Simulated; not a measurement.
Correlation energies from several functionals, in hartree. Species: Bk4+ [Rn] 5f7; Ag+ [Kr] 4d10; Tc2+ [Kr] 4d5; Cs4+ [Kr] 4d10 5s2 5p3; Sb [Kr] 4d10 5s2 5p3. Method: non-relativistic Kohn-Sham, PBE, spin-polarised, spherical densities, point nucleus; computed with a radial shooting solver on a logarithmic mesh with Libxc functionals. Every spin shell is full or empty, so the densities are truly spherical. Functionals are evaluated on that one density, not self-consistently.

functional     Bk4+      Ag+     Tc2+     Cs4+       Sb
PW92        -10.085  -4.4112  -3.8597  -5.0575  -4.8336
PZ          -10.089  -4.4089  -3.8516  -5.0545  -4.8305
Chachiyo    -9.9753  -4.3520  -3.8028  -4.9929  -4.7689
PBE         -6.0073  -2.4568  -2.1074  -2.8091  -2.7024
PBEsol      -6.6990  -2.7794  -2.3944  -3.1782  -3.0585
LYP         -5.1600  -2.3445  -2.0263  -2.6444  -2.5542
P86         -6.7317  -2.7783  -2.3859  -3.1892  -3.0653
PW91        -6.4383  -2.6538  -2.2844  -3.0426  -2.9194
AM05        -9.5448  -4.1064  -3.5870  -4.7222  -4.5055
OP (B88)    -5.0867  -2.2817  -1.9608  -2.5666  -2.4749
TPSS        -6.0045  -2.4586  -2.1077  -2.8096  -2.7029
revTPSS     -6.0466  -2.4879  -2.1336  -2.8399  -2.7364
SCAN        -6.0564  -2.4497  -2.0985  -2.8063  -2.6999
r2SCAN      -6.0659  -2.4629  -2.1135  -2.8241  -2.7166

Run times: 5 timed runs behind this took 0.28 to 0.48 s of wall time each (median 0.32 s), on one thread of Arm Neoverse N1. The hosts were shared with other jobs.
